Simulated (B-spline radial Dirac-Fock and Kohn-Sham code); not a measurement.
The computed values come from an atomic code on a B-spline grid: multi-electron Dirac-Fock with separately optimised hole states, Breit and Lamb-shift corrections added in first order. Correlation and solid-state effects are left out.

**Question.** An atom or ion in its tabulated ground configuration has these computed binding energies (the last is its least bound level). Which is it?

```csv
level,binding energy (eV)
2s,10586.3
2p1/2,10120.2
2p3/2,9325.7
3p3/2,3123.8
3d3/2,2793.2
3d5/2,2755.6
4s,1638.0
```

**Answer.** Dy³⁶⁺: Z = 66 with 30 electrons, [Ar] 3d10 4s2.

**Question.** An atom or ion in its tabulated ground configuration has these computed binding energies (the last is its least bound level). Which is it?

```csv
level,binding energy (eV)
K,22198.7
L1,4178.0
L2,3931.4
L3,3812.9
M1,1476.5
M2,1380.0
M3,1353.7
```

**Answer.** Tc²⁵⁺: Z = 43 with 18 electrons, [Ne] 3s2 3p6. The hydrogen-like estimate √(E/Ry) = 40.4 for the K level lies 2.6 below Z (screening lowers it, relativity raises it); the outermost level, at 1353.7 eV, points to the charge.

**Question.** Identify the element and charge state from the binding energies below (tabulated ground configuration; the least bound level is included).

```
level  binding energy (eV)
   1s             128112.4
2p1/2              26086.0
3p1/2               8774.9
3d5/2               6908.4
   4s               4261.9
4p1/2               4082.3
   4d               3438.7
```

**Answer.** Am⁵⁶⁺: Z = 95 with 39 electrons, [Kr] 4d3. The hydrogen-like estimate √(E/Ry) = 97.0 for the K level lies 2.0 above Z (screening lowers it, relativity raises it); the outermost level, at 3438.7 eV, points to the charge.

**Question.** An atom or ion in its tabulated ground configuration has these computed binding energies (the last is its least bound level). Which is it?

| level | binding energy (eV) |
| --- | --- |
| K | 64842.8 |
| L1 | 15066.8 |
| L2,3 | 14004.4 |

**Answer.** Tm⁶⁰⁺: Z = 69 with 9 electrons, [He] 2s2 2p5. The hydrogen-like estimate √(E/Ry) = 69.0 for the K level lies 0.0 above Z (screening lowers it, relativity raises it); the outermost level, at 14004.4 eV, points to the charge.
